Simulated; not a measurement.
`[CH3][Zn][CH2][AlH2]` + H–F → `F[CH2][AlH2]` + `[CH3][ZnH]`  (substitution at a C–Zn bond)

Gas-phase electronic energies from the program, PBE0-D4/def2-TZVP geometries. CBS: MP2 limit from def2 TZ/QZ plus the TZ coupled-cluster correction, frozen cores. This one scheme is used for every species. DFT in def2-TZVPP. B3LYP here is the variant with VWN-RPA as its local correlation; programs differ in this. Scalar relativity is left out up to krypton. Each species was taken in one conformer, which may not be the lowest.

`[CH3][Zn][CH2][AlH2]`:

```xyz
11

C     1.288   -1.446    1.655
Zn    0.392   -0.625    0.142
C    -0.502    0.184   -1.389
Al   -1.323    1.866   -0.959
H     2.359   -1.552    1.465
H     0.882   -2.440    1.858
H     1.165   -0.842    2.558
H    -1.232   -0.565   -1.717
H     0.279    0.284   -2.152
H    -2.812    1.917   -0.397
H    -0.494    3.221   -1.065
```

H–F:

Cartesian coordinates in Å:
```
F 0.447 0.091 -0.060
H -0.447 -0.091 0.060
```

`F[CH2][AlH2]`:

Cartesian coordinates in Å:
```
F 0.298 -0.599 -1.773
C -0.249 0.247 -0.804
Al 0.282 -0.267 1.033
H -1.341 0.235 -0.928
H 0.062 1.274 -1.043
H 1.228 -1.510 1.291
H -0.281 0.621 2.224
```

`[CH3][ZnH]`:

```xyz
6

C     0.154   -0.691   -0.014
Zn   -0.268    1.204    0.024
H    -0.753   -1.294   -0.104
H     0.802   -0.932   -0.861
H     0.670   -0.997    0.900
H    -0.604    2.711    0.055
```

Is it downhill or uphill in electronic energy at CCSD(T)/CBS, and by how much? (Best estimate.)

The program gave: Uphill: ΔE = +1.46 eV.

What do these levels give: BLYP-D4, B97M-V, r2SCAN0-D4, revPBE, r2SCAN, PBE0, B3LYP, HF/def2-SVP, CCSD/def2-SVP, SCS-MP2/def2-TZVPP, HF/def2-QZVPP, MP2/CBS(def2)? (Estimate.)

The program gave: BLYP-D4 1.15, B97M-V 1.17, r2SCAN0-D4 1.35, revPBE 1.20, r2SCAN 1.30, PBE0 1.29, B3LYP 1.13, HF/def2-SVP 1.00, CCSD/def2-SVP 1.26, SCS-MP2/def2-TZVPP 1.41, HF/def2-QZVPP 1.02, MP2/CBS(def2) 1.64 eV.

Largest T1 diagnostic among the species: 0.014.

Leaving LDA and LC-ωPBE aside and taking each functional with its dispersion term where it has one, the values, not all of them listed here, spread over 0.28 eV, from BLYP-D4 to PBE-QIDH. LDA lies +0.09 eV from PBE without D4. The D4 term adds +0.06 eV with B3LYP and +0.03 eV with PBE0; it sums over pairs of atoms, weighted by their polarisabilities, and B3LYP, whose exchange is more repulsive, gets the larger term.

Wall times of runs on species here (2 to 11 atoms): CCSD(T)/def2-SVP single point (2 runs), 0.15 to 0.8 s each on 2 threads; BLYP-D4/def2-TZVPP single point (4 runs), 0.15 to 3.8 s each on 2 to 4 threads; LC-wPBE/def2-TZVPP single point (3 runs), 0.9 to 4.3 s each on 2 to 4 threads; B97M-V/def2-TZVPP single point (4 runs), 0.45 to 13 s each on 2 to 4 threads; CCSD(T)/def2-TZVPP single point (2 runs), 0.25 to 15 s each on 2 threads; PBE0-D4/def2-TZVP vibrational analysis (4 runs), 1.2 to 45 s each on 2 to 4 threads, plus one NVIDIA H100 GPU for one of the runs. They ran on various AMD EPYC and Arm Neoverse processors (where recorded). Some hosts and some GPUs were shared with other jobs. The program was a development build.
